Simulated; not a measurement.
Consider the substitution at a C–C bond: `N=C[CH2][GeH3]` + H₂Te → `[GeH3][CH2][TeH]` + `C=N`.

Gas-phase electronic energies from the program, PBE0-D4/def2-TZVP geometries. CCSD(T)/CBS adds triple-zeta CCSD(T) − MP2 to the extrapolated MP2 energy (def2 sets, frozen cores). This one scheme is used for every species. Functionals use def2-TZVPP. B3LYP here is the variant with VWN-RPA as its local correlation; programs differ in this. def2 core potentials past Kr. For Ge, Te outer-core shells are correlated without core-valence functions, which leaves a few kJ/mol of doubt a bond. Scalar relativity is left out up to krypton. One conformer a species, not always the lowest.

`N=C[CH2][GeH3]`:

```xyz
11

N    -1.828    0.668   -1.234
C    -1.260   -0.199   -0.508
C    -0.368    0.024    0.660
Ge    1.524   -0.249    0.159
H    -1.621    1.612   -0.900
H    -1.417   -1.248   -0.785
H    -0.588   -0.690    1.459
H    -0.473    1.037    1.055
H     1.695   -1.644   -0.463
H     1.933    0.824   -0.860
H     2.402   -0.137    1.417
```

H₂Te:

Z-matrix (Å, degrees):
```
Te
H 1 1.656
H 1 1.656 2 90.4
```

`[GeH3][CH2][TeH]`:

Cartesian coordinates in Å:
```
Ge 1.307 0.415 0.097
C -0.557 0.037 -0.373
Te -1.489 -1.218 1.094
H 1.365 1.111 1.466
H 1.920 1.335 -0.972
H 2.102 -0.898 0.162
H -0.592 -0.473 -1.335
H -1.115 0.970 -0.433
H -2.942 -1.280 0.293
```

`C=N`:

```xyz
5

C    -0.292   -0.015   -0.259
N     0.166    0.141    0.906
H     0.313   -0.234   -1.146
H    -1.369    0.071   -0.417
H     1.181    0.036    0.916
```

| level | ΔE (kJ/mol) | difference from CCSD(T)/CBS |
| --- | --- | --- |
| PBE-D4 | 26.3 | 12.4 |
| r2SCAN-D4 | 28.7 | 14.8 |
| PBE0-D4 | 26.8 | 12.9 |
| B3LYP-D4 | 23.4 | 9.5 |
| ωB97X-V | 24.5 | 10.6 |
| ωB97M-V | 23.5 | 9.6 |
| B2PLYP | 21.5 | 7.6 |
| PBE | 27.5 | 13.6 |
| r2SCAN | 28.6 | 14.7 |
| PBE0 | 27.8 | 13.9 |
| B3LYP | 25.8 | 11.9 |
| HF/def2-TZVPP | 25.5 | 11.6 |
| MP2/def2-TZVPP | 15.0 | 1.1 |
| SCS-MP2/def2-TZVPP | 14.6 | 0.7 |
| CCSD/def2-TZVPP | 20.1 | 6.2 |
| CCSD(T)/def2-TZVPP | 18.8 | 4.9 |
| HF/def2-QZVPP | 24.6 | 10.7 |
| MP2/def2-QZVPP | 11.9 | -2.0 |
| SCS-MP2/def2-QZVPP | 11.8 | -2.1 |
| HF/CBS(def2) | 24.5 | 10.6 |
| MP2/CBS(def2) | 10.1 | -3.8 |
| CCSD/CBS(def2) | 15.3 | 1.4 |
| CCSD(T)/CBS | 13.9 | 0 |

Largest T1 diagnostic among the species: 0.012.

In def2-TZVPP, CCSD(T) changes the Hartree–Fock value by −6.8 kJ/mol (the triples alone add −1.4 kJ/mol) and MP2 changes it by −10.5 kJ/mol.

CCSD(T)/CBS has its own doubt, a few kJ/mol and more with outer-core shells, so smaller differences from it don't rank the levels.

Wall times of runs on species here (3 to 11 atoms): PBE-D4/def2-TZVPP single point (4 runs), 0.3 to 2.7 s each; B3LYP-D4/def2-TZVPP single point (4 runs), 0.35 to 4.9 s each; r2SCAN-D4/def2-TZVPP single point (4 runs), 0.6 to 5.5 s each; PBE0-D4/def2-TZVP vibrational analysis (3 runs), 1.5 s to 2.6 min each; PBE0-D4/def2-TZVP relaxation (4 runs), 1.4 to 27 s each; CCSD(T)/def2-TZVPP single point (4 runs), 0.75 s to 3.1 min each. They ran on 2 to 4 threads of Arm Neoverse V1 (where recorded). Some hosts were shared, so the times are rough. The program was a development build.
